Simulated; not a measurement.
One reagent, a row of partners

Four-centre ligand exchange: CH₅BO ([BH2][O][CH3]) meets different reagents, and the same bond of it breaks. Each row is one chosen step, not always the lowest open to these reactants.

Gas-phase electronic energies, without zero-point energy, by CCSD(T) at an estimated basis limit (MP2 extrapolated from triple and quadruple zeta, plus CCSD(T) − MP2 in triple zeta); the program, def2-TZVPP and QZVPP, frozen cores, on PBE0-D4/def2-TZVP structures. Extrapolation: Hartree–Fock as exp(−7.88 √X), correlation as X^−2.97. All energies, in eV, count from the separated reactants, without counterpoise correction; the start and end structures are the complexes reached by relaxing down from the saddle, and deeper ones may exist. Brackets give SMILES, or, where every atom is bracketed, only which atoms are joined. Steps whose reference was doubtful or whose search ended elsewhere are left out.

| reactants | products | broken | formed | start structure | saddle | end structure | saddle by PBE-D4/TZ |
| --- | --- | --- | --- | --- | --- | --- | --- |
| CH₅BO ([BH2][O][CH3]) + NH₃ | BNH₄ ([BH2][NH2]) + CH₄O ([CH3][OH]) | B–O, H–N | B–N, H–O | -0.478 | 0.540 | -0.134 | 0.235 |
| CH₅BO ([BH2][O][CH3]) + H₂O | BH₃O ([BH2][OH]) + CH₄O ([CH3][OH]), still joined by a dative B–O bond | B–O, H–O | B–O, H–O | -0.109 | ? | -0.129 | 0.253 |
| CH₅BO ([BH2][O][CH3]) + AsH₃ | BAsH₄ ([BH2][AsH2]) + CH₄O ([CH3][OH]), still joined by a dative B–O bond | As–H, B–O | As–B, H–O | -0.076 | 1.589 | 0.502 | 1.179 |
| CH₅BO ([BH2][O][CH3]) + SiH₄ | BSiH₅ ([BH2][SiH3]) + CH₄O ([CH3][OH]), still joined by a dative B–O bond | B–O, H–Si | B–Si, H–O | -0.060 | 2.045 | 0.890 | 1.539 |

Question: What is the height of the saddle for CH₅BO ([BH2][O][CH3]) + H₂O? (Judge from chemistry; the value comes from the calculation.)

Answer: By the calculation: 0.542 eV relative to the separated reactants, between the members at 0.540 and 1.589; above its start structure the barrier is 0.542 − (-0.109) ≈ 0.651 eV.

Question: How do the PBE-D4 saddles lie against the coupled-cluster estimate?

Answer: All lower, by 0.289 to 0.506 eV.

No T1 diagnostic of these runs exceeds 0.014. The filled d shells of As are correlated in sets not built for that, so values that involve them are less sure.

For scale, one of the runs: CCSD(T)/def2-TZVPP, 261 basis functions, launched by `dft run in.yaml --threads 4 --pin off --events-out ev --progress --plain --max-ram 9574MiB`. The run took 2.4 min on 4 CPU threads of an Arm Neoverse V1 (shared host), with 6.2 GiB of host memory at its peak.
